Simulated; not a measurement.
Reactions of CH$_{4}$BBrO, SMILES `CB(O)Br`.

Program: an electronic-structure code. Geometries: PBE0-D4/def2-TZVP. ΔE: electronic, gas phase. CCSD(T)/CBS is the MP2 limit (def2-TZVPP, def2-QZVPP) plus CCSD(T) − MP2 in def2-TZVPP, frozen cores. Double bonds are as drawn, so ΔE can hold a change between cis and trans. Elements past krypton have def2 core potentials. For Br, Cd, Ge, In outer-core shells are correlated without core-valence functions, which leaves a few kJ/mol of doubt a bond. Scalar relativity is left out up to krypton. One conformer a species, not always the lowest. Close contacts that the SMILES don't draw, and that count in the energies: S···B 2.17 Å in `CBC(F)S`.

(1) Order these by ΔE at CCSD(T)/CBS, lowest first. (Best estimate.)
A. `CB(O)Br` + `CC[SiH2]C` → `CCB(C)O` + `C[SiH2]Br`
B. `CB(O)Br` + `N[SiH](F)[SiH2]F` → `CB(N)Br` + `O[SiH](F)[SiH2]F`
C. `CB(O)Br` + `OBC(F)S` → `OB(O)Br` + `CBC(F)S`
D. `CB(O)Br` + methyl methacrylate → `COB(C)Br` + methacrylic acid
E. `CB(O)Br` + `[GeH3][Br]` → `OB(Br)Br` + `[CH3][GeH3]`
F. `CB(O)Br` + `[SH][Cd][Cl]` → `CB(S)Br` + `[OH][Cd][Cl]`
G. `CB(O)Br` + `B/C=C(/O)F` → `OB(F)Br` + `B/C=C(\C)O`
H. `CB(O)Br` + `[SiH3][O][In]([SH])[Cl]` → `OB(Br)O[SiH3]` + `[CH3][In]([SH])[Cl]`

Largest T1 diagnostic: 0.015, for `[OH][Cd][Cl]`.

Answers

(1) G (-35.5 kcal/mol), H (-16.1 kcal/mol), B (-6.3 kcal/mol), A (-4.2 kcal/mol), D (+2.6 kcal/mol), C (+5.8 kcal/mol), E (+8.8 kcal/mol), F (+35.9 kcal/mol).

Wall-clock times of runs on species here: PBE0-D4/def2-TZVP vibrational analysis (20 runs), 16 s to 5.3 min each. They ran on 2 to 4 threads of various AMD EPYC, Arm Neoverse and Intel Xeon processors (where recorded), plus one NVIDIA H100 GPU for 2 of the runs. Some shared hosts and GPUs; development build.
